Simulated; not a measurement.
Th II, 89 electrons, occupied as [Rn] 7s2 7d1 (not the ground configuration). All-electron calculation, Dirac Kohn-Sham, PBE, spin-unpolarised, spherical densities, finite nucleus; open shells fill j = l - 1/2 first; Fermi nuclear charge, rms radius 5.7848 fm. Program: a radial shooting solver on a logarithmic mesh with Libxc functionals.

Radial electron density D(r) = 4 pi r^2 rho(r):

| r (bohr) | D(r) (e/bohr) |
|---|---|
| 0.003027 | 75.66 |
| 0.00358 | 88.26 |
| 0.004235 | 101.1 |
| 0.00501 | 113.5 |
| 0.005927 | 124.3 |
| 0.007011 | 132.6 |
| 0.008294 | 137.2 |
| 0.009811 | 137.7 |
| 0.01161 | 134.4 |
| 0.01373 | 128.6 |
| 0.01624 | 123.1 |
| 0.01921 | 121.3 |
| 0.02273 | 126.1 |
| 0.02688 | 138.2 |
| 0.03206 | 155.4 |
| 0.03792 | 169.1 |
| 0.04486 | 173.1 |
| 0.05306 | 164.6 |
| 0.06277 | 149.4 |
| 0.07425 | 139.6 |
| 0.08784 | 144.4 |
| 0.1039 | 159.5 |
| 0.1229 | 167.2 |
| 0.1454 | 152.9 |
| 0.172 | 123.3 |
| 0.2035 | 102.6 |
| 0.2407 | 105.4 |
| 0.2847 | 117.7 |
| 0.3368 | 113.8 |
| 0.3984 | 88.38 |
| 0.4751 | 58.11 |
| 0.562 | 42.23 |
| 0.6648 | 36.90 |
| 0.7864 | 31.96 |
| 0.9303 | 23.95 |
| 1.1 | 16.31 |
| 1.302 | 11.56 |
| 1.54 | 8.763 |
| 1.822 | 6.310 |
| 2.155 | 3.993 |
| 2.549 | 2.335 |
| 3.015 | 1.436 |
| 3.567 | 0.9527 |
| 4.22 | 0.6157 |
| 4.991 | 0.3868 |
| 5.905 | 0.2712 |
| 7.041 | 0.2074 |
| 8.329 | 0.1391 |
| 9.853 | 0.06934 |
| 11.65 | 0.02455 |
| 13.79 | 0.005769 |
| 16.31 | 0.0008361 |

D(r) has 4 maxima, at r = 0.00920, 0.0434, 0.121, 0.301 bohr, and minima at 0.0186, 0.0767, 0.215 bohr, inside which lie 2.06, 10.92, 30.06 electrons.

Cost: the calculation behind this took 0.18 s on one thread of Arm Neoverse V2. The host was shared with other jobs, which can slow a run.
